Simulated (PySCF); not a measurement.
Cl2Se (SMILES Cl[Se]Cl), singlet, at a GFN2-xTB geometry; HF/aug-cc-pVDZ (PySCF).

A correct input:

Here is a job for PySCF.
```python
from pyscf import gto, scf

mol = gto.M(
    atom='''
Se    0.001365    0.001249    0.686465
Cl    1.041334    1.259457   -0.690832
Cl   -1.044063   -1.261955   -0.682097
''',
    basis='aug-cc-pvdz',
    charge=0,
    spin=0,
    verbose=4,
)

mf = scf.RHF(mol)
mf.kernel()
mf.analyze()
```

It converges to -3318.81917 Eh.

Edit:
```diff
     spin=0,
+    max_memory=4,
 )
```

Task: Predict the outcome of the edited job.

Result: max_memory was typed in GB, but PySCF reads MB. The program accepts it and gives the same energy as the correct input, -3318.81917 Eh, but the run is several times slower (roughly 25 s against 3 s, on shared cores).

Edit:
```diff
     atom='''
-Se    0.001365    0.001249    0.686465
-Cl    1.041334    1.259457   -0.690832
-Cl   -1.044063   -1.261955   -0.682097
+Se    0.00136488    0.00124916    0.68646471
+Cl    0.31335551    0.37871153    0.27327570
+Cl   -1.04406340   -1.26195537   -0.68209743
 ''',
```

Task: What does the program do after this edit?

Result: Atom 2 was placed far too close to atom 1. The run ends without an error, but with the wrong result: -3298.19671 Eh against -3318.81917 Eh for the correct input (20.62 Eh). Signs: nuclear repulsion 686.10 Eh in place of 333.16 Eh.

Edit:
```diff
     atom='''
-Se    0.001365    0.001249    0.686465
-Cl    1.041334    1.259457   -0.690832
-Cl   -1.044063   -1.261955   -0.682097
+Se    0.00136488    0.00124916    0.68646471
+Cl    1,04133364    1.25945705   -0.69083200
+Cl   -1.04406340   -1.26195537   -0.68209743
 ''',
```

Task: Predict the outcome of the edited job.

Result: A coordinate of atom 2 has a decimal comma. PySCF reads the comma as a separator and puts the atom at (1, 4133364, 1.259457) Å, far from the rest of the molecule. The run doesn't converge: `SCF not converged.`.

Edit:
```diff
     basis='aug-cc-pvdz',
-    charge=0,
+    charge=1,
     spin=0,
```

Task: Predict the outcome of the edited job.

Result: The charge was typed as 1. The program stops before any SCF cycle: `RuntimeError: Electron number 67 and spin 0 are not consistent`.
